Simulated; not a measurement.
Results of a calculation; reference values are marked as such.
Correlation energies from several functionals, in hartree. Species: Am+ [Rn] 5f7 7s1; Te+ [Kr] 4d10 5s2 5p3; As4+ [Ar] 3d10 4s1. Code: a radial shooting solver on a logarithmic mesh with Libxc functionals. Model: non-relativistic Kohn-Sham, LDA (Slater exchange, Perdew-Wang correlation), spin-polarised, spherical densities, point nucleus. Every spin shell is full or empty, so the densities are truly spherical. Functionals are evaluated on that one density, not self-consistently.

functional      Am+      Te+     As4+
PW92        -9.9796  -4.8961  -2.7564
Wigner      -4.9854  -2.6618  -1.5410
PBE         -5.9488  -2.7334  -1.4449
LYP         -5.1321  -2.5823  -1.4517
P86         -6.6701  -3.1001  -1.6394
PW91        -6.3721  -2.9547  -1.5746
AM05        -9.4389  -4.5659  -2.5464
revTPSS     -5.9896  -2.7665  -1.4652
SCAN        -6.0148  -2.7321  -1.4474
Tao-Mo      -5.8336  -2.6408  -1.3815

Time and hardware: 3 timed runs behind this needed 0.16 to 0.32 s of wall time each, on one thread (processor not recorded).
